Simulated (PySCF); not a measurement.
**Rn⁶⁹⁺: ionisation energy**

Rn⁶⁹⁺ [Ne] 3s2 3p5 (2P) → Rn⁷⁰⁺ [Ne] 3s2 3p4 (3P), as a difference of total energies. Calculation: PySCF 2.14, in an uncontracted even-tempered set (17 s from 21 bohr⁻², ratio 2.5; 13 p from 28 bohr⁻², ratio 2.5; 4 d from 110 bohr⁻², ratio 2.7; 4 f from 170 bohr⁻², ratio 2.7); the spin-free X2C one-electron Hamiltonian (Gaussian nucleus). Correlated levels: outer shells: 1s2 frozen; virtual orbitals above 40 to 60 times the deepest correlated orbital energy dropped. The calculations carry no spin-orbit coupling.

```tsv
method	ionisation energy (eV)
UHF	8628.3
MP2 (outer shells)	8629.6
SCS-MP2 (outer shells)	8629.5
CCSD (outer shells)	8629.6
CCSD(T) (outer shells)	8629.6
```

Spin-orbit coupling is strong in these open shells (close to jj coupling). The scalar numbers leave it out and a first-order estimate fails, so it can dominate the gap to the real levels.

Breit and QED terms and the two-electron picture change are absent.

For comparison: 8410 ± 50 eV (theoretical estimate listed by NIST; NIST Atomic Spectra Database, ionization energies).
